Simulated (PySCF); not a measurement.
C₇H₇, charge +1, singlet, at a GFN2-xTB geometry (a state made from the parent by changing its charge).

PySCF was given this input:
```python
from pyscf import gto, scf, cc

mol = gto.Mole()
mol.atom = '''
    C     2.341298   -0.216557    0.050682
    C     0.983721   -0.090989    0.021295
    C     0.365458    1.203046   -0.097174
    C    -0.998848    1.314949   -0.125493
    C    -1.796707    0.166185   -0.038893
    C    -1.227442   -1.109030    0.077300
    C     0.134192   -1.249261    0.107990
    H     2.990704    0.645080   -0.013569
    H     2.818365   -1.182385    0.139319
    H     0.997658    2.076426   -0.162660
    H    -1.467050    2.283766   -0.214261
    H    -2.873171    0.265752   -0.062196
    H    -1.868696   -1.975229    0.142052
    H     0.592154   -2.223475    0.197075
'''
mol.basis = 'sto-3g'
mol.charge = 1
mol.spin = 0
mol.verbose = 4
mol.build()

mf = scf.RHF(mol)
mf.kernel()

mycc = cc.CCSD(mf)
mycc.kernel()
print('E(CCSD) = %.10f' % mycc.e_tot)
mf.analyze()
```

Task: What is the computed SCF-reference HOMO energy (CCSD/STO-3G (PySCF))?

Result: -13.79 eV

Task: Predict the nuclear repulsion energy from CCSD/STO-3G.

Result: 261.1888 Eh

Task: Give the number of basis functions at the level CCSD/STO-3G.

Result: 42

Task: Estimate the SCF-reference HOMO-LUMO gap that CCSD/STO-3G returns for this input.

Result: 10.19 eV

Task: What is the computed total energy (CCSD/STO-3G)?

Result: -266.1329 Eh

Task: Give the coupled-cluster correlation energy (without the perturbative part) at the level CCSD/STO-3G.

Result: -0.4800 Eh
